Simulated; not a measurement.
Reactions of AlClFH$_{3}$Si, SMILES `[F][AlH][SiH2]Cl`.

Calculated with an electronic-structure code (gas phase, PBE0-D4/def2-TZVP geometries, no zero-point term in ΔE). CCSD(T)/CBS adds triple-zeta CCSD(T) − MP2 to the extrapolated MP2 energy (def2 sets, frozen cores). This one scheme is used for every species. Double bonds are as drawn, so ΔE can hold a change between cis and trans. Functionals use def2-TZVPP. B3LYP here is the variant with VWN-RPA as its local correlation; programs differ in this. One conformer a species, not always the lowest. Close contacts that the SMILES don't draw, and that count in the energies: Cl···Al 2.50 Å in `[SiH3][CH2][AlH][SiH2]Cl`.

```
                                                                               reaction  CCSD(T)/CBS(def2) (kcal/mol)
        `[F][AlH][SiH2]Cl` + `O[SiH2]CC[SiH3]` → `[SiH3]CC[SiH2]Cl` + `O[SiH2][AlH][F]`                             ?
`[F][AlH][SiH2]Cl` + `[CH3][AlH][O][SiH3]` → `[F][AlH][O][SiH3]` + `[CH3][AlH][SiH2]Cl`                          -0.5
          `[F][AlH][SiH2]Cl` + `C/C=C\C[SiH3]` → `[SiH3][CH2][AlH][SiH2]Cl` + `C/C=C\F`                          51.2
                  `[F][AlH][SiH2]Cl` + `C/C(F)=C\O` → `[CH3][AlH][SiH2]Cl` + `OC=C(F)F`                          58.6
                `[F][AlH][SiH2]Cl` + `C[NH][AlH2]` → `C[NH][AlH][F]` + `[AlH2][SiH2]Cl`                           0.7
               `[F][AlH][SiH2]Cl` + `C=NCN[SiH3]` → `[SiH3][NH][AlH][SiH2]Cl` + `C=NCF`                          19.0
        `[F][AlH][SiH2]Cl` + `C[SiH](F)N=C=O` → `O=C=[N][AlH][F]` + `C[SiH](F)[SiH2]Cl`                             ?
                           `[F][AlH][SiH2]Cl` + `N=C=O` → `[F][AlH2]` + `O=C=N[SiH2]Cl`                         -22.7
                            `[F][AlH][SiH2]Cl` + `O=CF` → `[F][AlH][F]` + `O=C[SiH2]Cl`                         -40.0
                           `[F][AlH][SiH2]Cl` + `C=C=CN` → `[AlH2][SiH2]Cl` + `NC=C=CF`                             ?
```

**Question.** Fill in the missing values. (Best estimate.)

**Answer.** The calculation gave: `[F][AlH][SiH2]Cl` + `O[SiH2]CC[SiH3]` → `[SiH3]CC[SiH2]Cl` + `O[SiH2][AlH][F]`: +1.9 kcal/mol; `[F][AlH][SiH2]Cl` + `C[SiH](F)N=C=O` → `O=C=[N][AlH][F]` + `C[SiH](F)[SiH2]Cl`: -7.3 kcal/mol; `[F][AlH][SiH2]Cl` + `C=C=CN` → `[AlH2][SiH2]Cl` + `NC=C=CF`: +66.3 kcal/mol.

Largest T1 diagnostic: 0.018, for `N=C=O`.

Wall-clock times of runs on species here (4 to 15 atoms): PBE0-D4/def2-TZVPP single point (29 runs), 0.3 to 9.6 s each on 2 to 4 threads, plus one NVIDIA H100 GPU for 2 of the runs; PBE0-D4/def2-TZVP relaxation (29 runs), 1.4 s to 7.7 min each on 2 to 4 threads, plus one NVIDIA H100 GPU for 2 of the runs; CCSD(T)/def2-TZVPP single point (29 runs), 0.6 s to 17 min each on 2 to 4 threads, plus one NVIDIA H100 GPU for 5 of the runs; PBE0-D4/def2-TZVP vibrational analysis (23 runs), 3 s to 5.8 min each on 2 to 4 threads, plus one NVIDIA H100 GPU for one of the runs. They ran on various AMD EPYC, Arm Neoverse and Intel Xeon processors (where recorded). Some hosts and some GPUs were shared, and the program was a development build.
